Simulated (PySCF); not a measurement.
**Spin-rotation constants: `C=C/N=C1/C[Se]CC1=O`, C$_{6}$H$_{7}$NOSe**

Molfile (atoms numbered from 1):
```
C6H7NOSe
     RDKit          3D

 16 16  0  0  0  0  0  0  0  0999 V2000
    3.2260    0.3359   -0.0260 C   0  0  0  0  0  0  0  0  0  0  0  0
    2.0220   -0.2014    0.1732 C   0  0  0  0  0  0  0  0  0  0  0  0
    0.9538    0.5962    0.4717 N   0  0  0  0  0  0  0  0  0  0  0  0
   -0.2631    0.3503    0.2006 C   0  0  0  0  0  0  0  0  0  0  0  0
   -1.3290    1.2701    0.6888 C   0  0  0  0  0  0  0  0  0  0  0  0
   -2.8999    0.1271    1.0238 Se  0  0  0  0  0  2  0  0  0  0  0  0
   -2.2714   -1.0015   -0.4539 C   0  0  0  0  0  0  0  0  0  0  0  0
   -0.7751   -0.8241   -0.5726 C   0  0  0  0  0  0  0  0  0  0  0  0
   -0.0789   -1.5651   -1.2235 O   0  0  0  0  0  0  0  0  0  0  0  0
    3.3619    1.4033   -0.0303 H   0  0  0  0  0  0  0  0  0  0  0  0
    4.0814   -0.2764   -0.2448 H   0  0  0  0  0  0  0  0  0  0  0  0
    1.8796   -1.2781    0.1349 H   0  0  0  0  0  0  0  0  0  0  0  0
   -1.6033    1.9982   -0.0800 H   0  0  0  0  0  0  0  0  0  0  0  0
   -1.0307    1.7962    1.5938 H   0  0  0  0  0  0  0  0  0  0  0  0
   -2.5327   -2.0465   -0.2840 H   0  0  0  0  0  0  0  0  0  0  0  0
   -2.7482   -0.6753   -1.3832 H   0  0  0  0  0  0  0  0  0  0  0  0
  1  2  2  0
  2  3  1  0
  3  4  2  0
  4  5  1  0
  5  6  1  0
  6  7  1  0
  7  8  1  0
  8  9  2  0
  8  4  1  0
  1 10  1  0
  1 11  1  0
  2 12  1  0
  5 13  1  0
  5 14  1  0
  7 15  1  0
  7 16  1  0
M  END
```

The calculation used PySCF, GIAO HCTH407/6-31G magnetisability, rotational g tensor and spin-rotation constants, non-relativistic, gas phase. Geometry: GFN2-xTB.

The calculation is non-relativistic, which matters for the atoms heavier than Zn.

(1) Give the nuclear spin-rotation constants along the inertial axes (H = +C I·J) beside the isotropic shieldings.

Results:

(1) Rotational constants 2.8415, 0.6244, 0.5291 GHz. A star marks the isotopologue with that one atom substituted, in its own axes.
```
atom  isotope  Caa (kHz)  Cbb (kHz)  Ccc (kHz)  mean (kHz)  σ (ppm)
  N3      14N      0.927      0.105      0.033       0.355    -96.2
 H10       1H     -0.282      0.003     -0.024      -0.101     27.3
 H11       1H      0.107     -0.052     -0.052       0.001     27.4
 H12       1H     -0.212      0.008     -0.015      -0.073     24.5
 H13       1H     -0.313     -0.063      0.019      -0.119     28.8
 H14       1H     -0.311      0.015     -0.058      -0.118     29.9
 H15       1H     -0.263     -0.029     -0.030      -0.107     29.9
 H16       1H     -0.253     -0.060      0.001      -0.104     29.2
  C1     13C*      0.929      0.175      0.109       0.404     82.7
  C2     13C*      0.973      0.197      0.129       0.433     63.8
  C4     13C*      1.024      0.241      0.112       0.459     52.0
  C5     13C*      0.393      0.096      0.087       0.192    161.6
 Se6    77Se*      4.787      0.585      0.886       2.086   1781.4
  C7     13C*      0.356      0.110      0.083       0.183    161.4
  C8     13C*      1.149      0.298      0.122       0.523     17.2
  O9     17O*     -2.132     -0.580     -0.003      -0.905   -292.2
```
For the geometry as given, no vibrational averaging.

Run time: the PySCF run behind this (16 atoms in its input) needed 36 s of wall time on one thread of Arm Neoverse V1, with a peak memory of 0.59 GiB. The host was shared, so the time is rough.
